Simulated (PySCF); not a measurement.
Q: Write a Z-matrix for `CCOB(F)[AsH2]` as optimised with PBE0-D3(BJ)/def2-SVP.

A: 
Z-matrix in Å and degrees, rows numbered from 1:
```
C 
C   1  1.5108
O   2  1.4226  1  110.28
B   3  1.3394  2  123.49  1   113.24
F   4  1.3359  3  120.33  2     0.34
As  4  2.0420  3  120.14  2  -174.65
H   1  1.1004  2  110.29  3   175.71
H   1  1.0999  2  110.72  3    55.76
H   1  1.1005  2  110.98  3   -64.45
H   2  1.1013  1  110.70  3  -118.00
H   2  1.1013  1  110.95  3   122.29
H   6  1.5199  4   94.08  3   -44.41
H   6  1.5217  4   93.95  3  -138.82
```

As6 (arsenic bonded to B and 2 H) is pyramidal (angles 94.1°, 94.1° and 94.0°, sum 282.1°, 0.88 Å off the plane of its three neighbours). Of the pairs four or more bonds apart, F5···H11 is among the closest relative to their van der Waals radii: 2.35 Å, 88 % of the sum of Bondi's values. B4 (three-coordinate boron) is planar (angles 120.3°, 120.1° and 119.3°, sum 359.8°, 0.04 Å off the plane of its three neighbours).

Theory: PySCF 2.14.0, PBE0-D3(BJ)/def2-SVP geometry optimisation, gas phase.

Point group: C1 (no symmetry element, even within 0.4 Å). No PBE0-D3(BJ)/def2-SVP frequencies stand behind this structure, so it isn't proved a minimum. The numbers are those of one conformer (C1–C2–O3–B4 113°, C2–O3–B4–F5 0°, O3–B4–As6–H -44° and -139°). The optimiser warned: forces and energy converged, displacements not (flat surface).

Cost: the PBE0-D3(BJ)/def2-SVP geometry optimisation behind this (13 atoms in its input) took 5.9 min on one thread of Arm Neoverse N1, with a peak memory of 0.59 GiB. The host was shared with other jobs.
